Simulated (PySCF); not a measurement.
**Substituent effects on chemical shifts**

Parent skeleton `[SiH3:1][CH2:2][CH2:3][SiH3:4]`; one hydrogen on atom 1 is replaced by X. Hydrogens on one atom are averaged.

- GFN2-xTB geometry
- NMR shieldings at PBE0/pcSseg-1/GIAO
- run in PySCF 2.14.0 with density-fitted response routines
- rapidly exchanging positions averaged, one conformer, in vacuum, relativity neglected

Chemical shifts δ = σref − σ; TMS for 29Si (349.16 ppm) and 13C (186.93 ppm) and 1H (31.72 ppm), all at this level.

Parent (X = H): Si1 -66.6, C2 7.5, C3 7.5, Si4 -66.6, H(Si1) 3.87, H(C2) 0.75, H(C3) 0.75, H(Si4) 3.87 ppm. Effects are Δδ = δ(X) − δ(H), positive for deshielding.

Known members:
| X | Si1 | C2 | C3 | Si4 | H(Si1) | H(C2) | H(C3) | H(Si4) |
| --- | --- | --- | --- | --- | --- | --- | --- | --- |
| NHCOCH3 | +22.4 | +3.3 | -3.8 | -2.9 | +0.98 | +0.30 | +0.29 | -0.02 |
| 2-pyridyl | +25.2 | +1.0 | -2.7 | -0.2 | +0.89 | +0.66 | +0.05 | +0.08 |
| SSiH3 | +45.4 | +3.4 | -4.3 | +0.7 | +1.00 | +0.03 | +0.09 | +0.00 |
| CH2NH2 | +27.2 | -1.8 | -2.4 | +0.7 | +0.11 | +0.02 | -0.09 | +0.01 |

Four more derivatives gave (Δδ, ppm):
```
compound    Si1    C2    C3   Si4  H(Si1)  H(C2)  H(C3)  H(Si4)
       1   +3.6  +3.9  -1.8  +0.0   +0.57  -0.05  +0.19   +0.00
       2  +32.6  +3.3  -2.4  +0.8   +0.86  +0.10  -0.17   -0.05
       3  +24.4  +0.1  -1.4  -0.4   +0.47  +0.08  +0.08   +0.00
       4  +27.3  -0.1  -2.7  +0.7   +0.85  +0.37  +0.10   +0.10
```

Problem. Their substituents are 4-pyridyl, C(S)CH3, isopropenyl, propynyl. Which is which?

Solution. 1: X = propynyl (CC#C[SiH2]CC[SiH3]); 2: X = C(S)CH3 (CC(=S)[SiH2]CC[SiH3]); 3: X = isopropenyl (C=C(C)[SiH2]CC[SiH3]); 4: X = 4-pyridyl ([SiH3]CC[SiH2]c1ccncc1).

Run times: 9 timed runs behind this (PBE0/pcSseg-1 NMR shielding; inputs of 14 to 23 atoms) took 24 to 84 s of wall time each (median 42 s), on one thread of Arm Neoverse V1 or Intel Xeon 6975P-C (where recorded). Some hosts were shared with other jobs, which can slow a run.
